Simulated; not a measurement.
def2 core potentials replace the inner electrons of Te.

CHF$_{3}$OTe, SMILES `O[Te]C(F)(F)F` (H–O–Te–C torsion 85°) (charge 0, multiplicity 1)

Computed with PBE-D3(BJ)/def2-TZVP // B3LYP-D3(BJ)/def2-SVP.

* **HOMO**: -5.71 eV
* **dipole moment**: 1.83 D
* **LUMO**: -3.17 eV
* **HOMO–LUMO gap**: 2.54 eV
* **vertical ionisation energy (Delta-SCF)**: 8.92 eV
* **adiabatic ionisation energy (no zero-point term)**: 8.54 eV
* **hole reorganisation energy (four-point)**: 0.836 eV
* **total energy**: -681.2607 Ha

```xyz
7

O      1.8501    -0.8123    -0.6262
Te     0.6205    -1.0761     0.9367
C     -0.9479     0.2576     0.1439
F     -0.4806     1.4882    -0.0926
F     -1.4912    -0.1903    -0.9875
F     -1.9139     0.3418     1.0727
H      2.3633    -0.0089    -0.4471
```
Charge 0, spin multiplicity 1.
